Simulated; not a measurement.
MoO2(OtBu)2 (C8H18MoO4), relaxed as a singlet with RKS PBE-D4/def2-SVP, starting from the GFN2-xTB geometry. Force threshold 0.03 eV/Å.

In the def2 sets Mo takes a core potential; there is no spin–orbit coupling. The relaxation made no stability test and no search for a lower SCF solution.

Start:

```xyz
31

Mo   -0.2057    0.2077    0.8468
O     0.2836   -0.3798    2.3088
O    -1.2934    1.4236    1.0933
O    -0.9269   -1.0687   -0.1167
C    -2.0733   -1.8663   -0.2103
C    -3.1903   -1.0077   -0.8187
C    -1.7737   -3.0938   -1.0817
C    -2.4398   -2.2819    1.2221
H    -4.1421   -1.5313   -0.7938
H    -3.2653   -0.0838   -0.2400
H    -2.9501   -0.7564   -1.8507
H    -1.4719   -2.7754   -2.0783
H    -2.6537   -3.7262   -1.1630
H    -0.9609   -3.6677   -0.6397
H    -2.5984   -1.3740    1.8164
H    -1.6092   -2.8370    1.6613
H    -3.3354   -2.8982    1.2388
O     1.1649    0.7841   -0.0778
C     2.2021    1.7226   -0.0974
C     2.8917    1.6577    1.2728
C     3.1832    1.3803   -1.2270
C     1.5679    3.1045   -0.3099
H     3.6755    2.4064    1.3556
H     2.1350    1.8216    2.0483
H     3.3234    0.6674    1.4196
H     3.5885    0.3815   -1.0723
H     4.0003    2.0964   -1.2494
H     2.6660    1.4003   -2.1849
H     0.7740    3.2345    0.4317
H     1.1279    3.1650   -1.3045
H     2.3060    3.8944   -0.1994
```

| step | energy (eV) | largest force component (eV/Å) | SCF passes |
| --- | --- | --- | --- |
| 1 | -18607.6601 | 4.095 | 27 |
| 2 | -18608.5457 | 0.680 | 24 |
| 3 | -18608.5950 | 0.321 | 24 |
| 4 | -18608.6005 | 0.094 | 23 |
| 5 | -18608.6038 | 0.236 | 23 |
| 6 | -18608.6059 | 0.109 | 23 |
| 7 | -18608.6067 | 0.048 | 23 |
| 8 | -18608.6070 | 0.029 | 23 |
| 9 | -18608.6072 | 0.011 | 23 |
| 10 | -18608.6073 | 0.016 | 22 |
| 11 | -18608.6075 | 0.093 | 22 |
| 12 | -18608.6077 | 0.016 | 25 |

Force components are those of the run's own axes.

End:

| atom | x (Å) | y (Å) | z (Å) |
| --- | --- | --- | --- |
| Mo1 | -0.2718 | 0.3007 | 0.7127 |
| O2 | 0.0554 | -0.0245 | 2.3570 |
| O3 | -1.4168 | 1.5681 | 0.6922 |
| O4 | -0.9606 | -1.2123 | -0.1347 |
| C5 | -2.1855 | -1.9860 | -0.1786 |
| C6 | -3.2871 | -1.1040 | -0.7756 |
| C7 | -1.8816 | -3.1914 | -1.0746 |
| C8 | -2.5277 | -2.4244 | 1.2506 |
| H9 | -4.2452 | -1.6589 | -0.8257 |
| H10 | -3.4419 | -0.1974 | -0.1570 |
| H11 | -3.0153 | -0.7830 | -1.8008 |
| H12 | -1.5785 | -2.8543 | -2.0852 |
| H13 | -2.7773 | -3.8365 | -1.1729 |
| H14 | -1.0578 | -3.7948 | -0.6453 |
| H15 | -2.7238 | -1.5450 | 1.8973 |
| H16 | -1.6900 | -2.9995 | 1.6921 |
| H17 | -3.4331 | -3.0636 | 1.2553 |
| O18 | 1.2897 | 0.8125 | -0.1700 |
| C19 | 2.3347 | 1.8123 | -0.0820 |
| C20 | 3.0259 | 1.6678 | 1.2785 |
| C21 | 3.2970 | 1.5062 | -1.2348 |
| C22 | 1.6896 | 3.1937 | -0.2430 |
| H23 | 3.8496 | 2.4028 | 1.3751 |
| H24 | 2.3089 | 1.8384 | 2.1066 |
| H25 | 3.4493 | 0.6502 | 1.3936 |
| H26 | 3.7176 | 0.4870 | -1.1268 |
| H27 | 4.1333 | 2.2332 | -1.2446 |
| H28 | 2.7675 | 1.5651 | -2.2062 |
| H29 | 0.9562 | 3.3839 | 0.5665 |
| H30 | 1.1587 | 3.2646 | -1.2131 |
| H31 | 2.4604 | 3.9893 | -0.2063 |

By distances, no bond broke or formed. The bond that changes most is Mo1–O18, from 1.75 to 1.87 Å (atoms count from 1).

The force fell under the threshold at step 8, but the optimiser went on. No frequencies were taken in this run, so the end may be a saddle point.

It took 73 s on 4 threads of Arm Neoverse V1 on a shared host, peak host memory 0.6 GiB.
